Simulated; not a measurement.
Saddle point of CH8N2Si, singlet (CH₈N₂Si ([CH3][Si]([NH2])[NH3]) → SiN₂H₄ ([NH2][Si][NH2]) + CH₄; bonds formed: C2–H3; dative contacts that become bonds: Si1–N5; bonds broken: Si1–C2, H3–N5), PBE0-D4/def2-TZVP structure:

```
12
angstrom
Si -0.6272 -0.9886 0.2502
C 1.4094 -0.1547 0.4804
H 0.6112 -0.0135 -0.6714
N -1.5525 0.3444 0.8754
N -0.3926 -0.2125 -1.4777
H 2.1717 -0.8988 0.2388
H 1.2505 -0.1720 1.5616
H 1.8161 0.8467 0.2641
H -1.3773 1.3246 0.7061
H -2.0282 0.2137 1.7536
H -1.0072 0.5520 -1.7223
H -0.2740 -0.8412 -2.2590
```

Energies are electronic, without zero-point energy. Barriers and step energies count from the start structure reached by relaxing down the imaginary mode; all methods use the PBE0-D4 structures, on which another method's saddle can fall below an end. Computed with an electronic-structure code (basis: def2-TZVPP, with def2-QZVPP for the basis limit); correlated methods freeze the cores. B3LYP uses VWN-RPA correlation. Extrapolation: Hartree–Fock as exp(−7.88 √X), correlation as X^−2.97.

| method | barrier (kcal/mol) | step energy (kcal/mol) |
| --- | --- | --- |
| SPW92 | 27.12 | -8.73 |
| PBE-D4 | 31.09 | -12.98 |
| BLYP-D4 | 33.73 | -16.87 |
| r2SCAN-D4 | 33.47 | -14.46 |
| B97M-V | 37.00 | -15.80 |
| PBE0-D4 | ? | -12.68 |
| B3LYP-D4 | 36.08 | -16.59 |
| r2SCAN0-D4 | 35.74 | -13.88 |
| BHLYP-D4 | 40.28 | -16.53 |
| CAM-B3LYP-D4 | ? | -16.81 |
| wB97X-V | 37.39 | -14.81 |
| wB97M-V | ? | -15.02 |
| B2PLYP | 36.91 | -17.41 |
| PBE-QIDH | 36.77 | -13.29 |
| RPA on PBE | 37.35 | -16.66 |
| HF | 48.53 | -21.43 |
| MP2 | 36.43 | -14.95 |
| CCSD | 39.91 | -16.25 |
| CCSD(T) | 38.04 | -15.45 |

(1) Fill in the withheld barriers. (Judge from chemistry; the value comes from the calculation.)

The T1 diagnostic stays at or below 0.013.

## Answers

(1) By the calculation: PBE0-D4 34.38; wB97M-V 36.46; CAM-B3LYP-D4 36.90 kcal/mol. Each is the energy of the saddle less that of the start structure, by the same method.

For comparison, the barrier by CCSD(T) at an estimated basis limit (MP2 extrapolated from triple and quadruple zeta, plus CCSD(T) − MP2 in triple zeta) is 37.94 kcal/mol.

Labels in which every atom is bracketed show which atoms are joined, not bond orders.

For scale, one of the runs: CCSD(T)/def2-TZVPP, 247 basis functions, launched by `dft run in.yaml --threads 4 --pin off --events-out ev --progress --plain --max-ram 9574MiB`. Hardware: 4 CPU threads of an Arm Neoverse V2, shared host. Wall time 93 s; peak host memory 5.1 GiB.
